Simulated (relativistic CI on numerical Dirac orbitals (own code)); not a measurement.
**Ac²⁴⁺: sensitivity of the levels to the model**

Base calculation: Dirac-Coulomb-Breit CI, KLI orbitals optimised for each configuration, model QED (radiative potential, 1s self-energy scaled to tabulated hydrogen-like ionisation energies), unscaled Slater integrals.

Configurations in the expansion (outside the closed core [Kr] 4d10): 4f14 5s2 5p3, 4f14 5s 5p4, 4f14 5s2 5p2 5d, 4f14 5s 5p3 5d, 4f14 5s2 5p2 5f, 4f13 5s2 5p4, 4f14 5s 5p3 5f, 4f14 5s2 5p2 5g, 4f14 5p4 5d, 4f14 5s2 5p2 6s, 4f14 5s 5p2 5d2, 4f14 5s 5p3 5g, 4f14 5s2 5p 5d 5f, 4f14 5s2 5p2 6p, 4f13 5s2 5p3 5d, 4f14 5p4 6s, 4f14 5s 5p3 6s, 4f14 5s2 5p2 6d, 4f14 5s 5p2 5d 6s, 4f14 5s2 5p 5f 6s, 4f14 5p5, 4f13 5p6, 4f14 5s2 5p 5d2, 4f14 5s2 5d3, 4f14 5s 5p 5d3, 4f14 5s2 5d2 5f, 4f14 5s 5p 5d2 5f, 4f14 5p3 5d2, 4f14 5p2 5d3, 4f14 5p2 5d2 5f, 4f13 5p4 5d2, 4f14 5s2 5p 5f2, 4f14 5s2 5d 5f2, 4f14 5s 5p 5d 5f2, 4f14 5s2 5f3, 4f14 5s 5p 5f3, 4f14 5s2 5p 5d 6s, 4f14 5s2 5d2 6s, 4f14 5s 5p 5d2 6s, 4f14 5s2 5d 5f 6s, 4f14 5s 5p 5d 5f 6s, 4f14 5p4 5f, 4f13 5p5 5f, 4f14 5s 5p2 5d 5f, 4f14 5p2 5d 5f2, 4f14 5s2 5p 6s2, 4f14 5s2 5d 6s2, 4f14 5s 5p 5d 6s2, 4f14 5s2 5f 6s2, 4f14 5s 5p 5f 6s2. Double excitations out of closed p, d and f shells are left out; levels of such configurations are missing from the list, as are those of other unlisted configurations, and high levels can miss mixing partners. These lack a partner that the ground configuration has and come out too high: 4f13 5s2 5p3 5d, 4f14 5s2 5p2 5g, 4f14 5s 5p3 5g, 4f14 5s2 5p2 6p, 4f14 5s2 5p2 6d.

Variants: (1) Breit term removed; (2) only the first 3 configurations. Shifts of the energy above 4f14 5s2 5p3 2P°_3/2, in cm⁻¹, for the lowest level and the first level of each name with at least 55 % of one term (blank where a level changes its place among those of its configuration and J or its character, or is not in the variant):

```tsv
Level	Base	Δ(1)	Δ(2)
4f14 5s2 5p3 2P°_3/2	0	0	0
4f14 5s2 5p3 2D°_5/2	426581	+4522	+3117
4f14 5s2 5p3 2P°_1/2	459611	+4474	+4714
4f14 5s 5p4 2S_1/2	959025	+971	-4823
4f14 5s2 5p2 5d 4D_1/2	1156090	+6084	-1107
4f14 5s2 5p2 5d 2G_9/2	1257627	+7720	-48
4f14 5s 5p4 2D_5/2	1379648	+6109	+2666
4f13 5s2 5p4 4G°_11/2	1612155	-6199	
4f13 5s2 5p4 2D°_3/2	1616157	-6524	
4f14 5s2 5p2 5d 4F_9/2	1673976	+12184	+3364
4f13 5s2 5p4 4D°_1/2	1687023	-3870
```

At this charge energies of transitions that change n are usually good to better than 1 %, and those within a shell (Δn = 0) to a few per cent.

Ionisation energy from the two ground configurations alone: base 681.214 eV; Breit term removed 681.826 eV. The NIST ASD value (theoretical) is 710 eV. The gap of more than 2 % comes from missing correlation, or from a tabulated value that is itself an estimate.

LS names give the leading component of a level, which can be under half, so a name can repeat, a term be missing and a line seem to break the LS rules.

Run times: 3 timed runs behind this took 0.32 to 19 s of wall time each, on one thread of Intel Xeon Platinum 8259CL (Skylake/Cascade Lake). The hosts were shared with other jobs.
